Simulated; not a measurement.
Cartesian coordinates in Å:
```
C -0.742 -0.870 -0.942
C 0.352 -0.049 -0.261
Al 0.342 -0.267 1.709
B 0.403 1.455 -0.491
F -0.682 2.111 -0.919
H -1.711 -0.378 -0.844
H -0.848 -1.876 -0.527
H -0.546 -0.980 -2.013
H 1.368 -0.457 -0.409
H 1.527 0.308 2.590
H -0.826 -1.129 2.348
H 1.365 2.132 -0.241
```

Charge 0, multiplicity 1.

Question: List the PBE0/def2-TZVPP orbital energies in eV. (Estimate.)

Answer: The calculation gave: Occupied: -1528.03, -673.82, -278.19, -277.87, -185.42, -113.91, -74.05, -73.82, -73.81, -33.44, -21.34, -17.69, -15.11, -13.37, -12.80, -12.28, -12.08, -11.48, -10.90, -10.18, -8.99, -8.65, -7.77. Lowest empty: -1.75, -0.02, 0.46, 1.11, 1.59, 1.88, 2.55, 2.89.
